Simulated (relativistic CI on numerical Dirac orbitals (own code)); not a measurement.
**Slater and spin-orbit integrals, Ds104+**

Calculated at this level of theory: Dirac-Coulomb-Breit CI, separate exchange-only KLI orbitals for each configuration, model QED, unscaled Slater integrals (own radial code, finite nucleus).

Slater integrals F^k, G^k are unscaled and averaged over j, outside the closed core 1s2; ζ comes from projecting the Hamiltonian with its Breit term on Σ l·s of the shell.

- 2s2 2p2: F^2(2p,2p) = 2.233e+06, ζ(2p) = 5.5212e+07 cm⁻¹; <r>(2p) = 0.03971, <r^2>(2p) = 0.001988 (bohr units).
- 2s 2p3: F^2(2p,2p) = 2.2327e+06, G^1(2s,2p) = 2.5836e+06, ζ(2p) = 5.5218e+07 cm⁻¹; <r>(2s) = 0.04068, <r^2>(2s) = 0.002033, <r>(2p) = 0.03972, <r^2>(2p) = 0.001989 (bohr units).
- 2p4: F^2(2p,2p) = 2.2312e+06, ζ(2p) = 5.5225e+07 cm⁻¹; <r>(2p) = 0.03975, <r^2>(2p) = 0.001992 (bohr units).

Averages of the first 10 configurations, taken without configuration mixing, which lowers the lowest level and can move excited configurations by several eV; other configurations of the list can lie among them:

```tsv
Configuration	Parity	States	Average energy above the lowest level (eV)
2s2 2p2	even	15	13594.5
2s 2p3	odd	40	20985.4
2p4	even	15	28489.0
2s2 2p 3s	odd	12	35785.4
2s2 2p 3p	even	36	37974.0
2s2 2p 3d	odd	60	39470.0
2p3 3s	odd	40	50608.9
2p3 3p	even	120	52768.5
2s 2p2 3s	even	60	43140.6
2p3 3d	odd	200	54268.8
```

Run time: the calculation behind this needed 0.64 s of wall time on one thread (processor not recorded).
